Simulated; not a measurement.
Results of a calculation; reference values are marked as such.
Species: Ac3+. Configuration: [Hg] 6p5 7s1 (not the ground configuration). Level of theory: scalar-relativistic Kohn-Sham, r2SCAN, spin-unpolarised, spherical densities, finite nucleus; meta-GGA in the generalised Kohn-Sham scheme; Fermi nuclear charge, rms radius 5.6697 fm (a radial shooting solver on a logarithmic mesh with Libxc functionals).

X-ray form factor f0, the Fourier transform of the density (f0(0) = 86):

sin(theta)/lambda (1/angstrom)  f0 (electrons)
0.05                                    84.927
0.1                                     82.105
0.15                                    78.346
0.2                                     74.291
0.25                                    70.271
0.3                                     66.436
0.4                                     59.542
0.5                                     53.642
0.6                                     48.520
0.8                                     40.174
1                                       33.856
1.25                                    27.738
1.5                                     22.934
2                                       16.777

Timing: the run behind this needed 0.12 s of wall time on one thread (processor not recorded).
